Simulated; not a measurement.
Mulliken charges of CH₆GeOSi (`C1[O][GeH2][SiH2]1`) from ωB97M-V/def2-TZVPP (PBE0-D4/def2-TZVP geometry).

```
atom   x (Å)   y (Å)   z (Å)  charge (e)
  C1  -0.768   0.751  -0.663      -0.105
  O2  -0.905  -0.654  -0.917      -0.430
 Ge3   0.319  -1.478   0.150       0.251
 Si4   0.619   0.816   0.662       0.107
  H5  -0.502   1.278  -1.586       0.100
  H6  -1.719   1.165  -0.309       0.100
  H7   1.323  -2.271  -0.710       0.002
  H8  -0.389  -2.456   1.109       0.002
  H9   0.220   1.310   2.008      -0.014
 H10   1.885   1.487   0.260      -0.014
```

Task: By hand: the dipole of these point charges (1 e Å = 4.8032 D).

Result: Σ q r = (0.366, 0.114, 0.352) e Å, of length 0.520 e Å = 2.50 D.

Task: How does the dipole of the full density compare? (An estimate is asked.)

Result: the program gave: (0.232, 0.165, 0.232) e Å, 1.76 D; the point charges give 1.42 times that, at 14° from its direction.

Point charges leave out the atoms' own dipoles, such as those of lone pairs, and Mulliken's split depends on the basis, so the two needn't agree.

Wall-clock times of runs on this molecule (10 atoms): PBE0-D4/def2-TZVPP single point, 1.6 s; B97M-V/def2-TZVPP single point, 4.1 s; PBE0-D4/def2-TZVP relaxation, 12 s; PBE0-D4/def2-TZVP vibrational analysis, 73 s. They ran on 4 threads of Intel Xeon 6975P-C. The hosts were shared, and the program was a development build.
